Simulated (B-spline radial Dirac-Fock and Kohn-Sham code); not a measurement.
X-ray form factors of radon in several charge states

Model: configuration-average Dirac-Fock orbitals. Program: a radial B-spline solver.

Configurations: Rn⁶⁷⁺ [Ar] 3d1; Rn⁶⁸⁺ [Ne] 3s2 3p6; Rn⁶⁹⁺ [Ne] 3s2 3p5; Rn⁷⁰⁺ [Ne] 3s2 3p4; Rn⁷¹⁺ [Ne] 3s2 3p3; Rn⁷²⁺ [Ne] 3s2 3p2. The first column is f₀ of Rn⁶⁷⁺, the others are differences from it.

| s (Å⁻¹) | Rn⁶⁷⁺ | Δ Rn⁶⁸⁺ | Δ Rn⁶⁹⁺ | Δ Rn⁷⁰⁺ | Δ Rn⁷¹⁺ | Δ Rn⁷²⁺ |
| --- | --- | --- | --- | --- | --- | --- |
| 0 | 19.000 | -1.000 | -2.000 | -3.000 | -4.000 | -5.000 |
| 0.1 | 18.980 | -0.998 | -1.996 | -2.994 | -3.992 | -4.990 |
| 0.2 | 18.920 | -0.993 | -1.985 | -2.976 | -3.968 | -4.960 |
| 0.3 | 18.820 | -0.984 | -1.966 | -2.947 | -3.929 | -4.911 |
| 0.4 | 18.682 | -0.972 | -1.939 | -2.906 | -3.874 | -4.843 |
| 0.5 | 18.506 | -0.957 | -1.906 | -2.855 | -3.805 | -4.756 |
| 0.7 | 18.051 | -0.918 | -1.819 | -2.722 | -3.626 | -4.532 |
| 0.9 | 17.471 | -0.868 | -1.709 | -2.554 | -3.400 | -4.249 |
| 1.1 | 16.787 | -0.809 | -1.581 | -2.357 | -3.136 | -3.919 |
| 1.4 | 15.617 | -0.709 | -1.365 | -2.026 | -2.692 | -3.362 |

Values without a named source are computed, but for edge energies of neutral atoms, which are taken from tables.
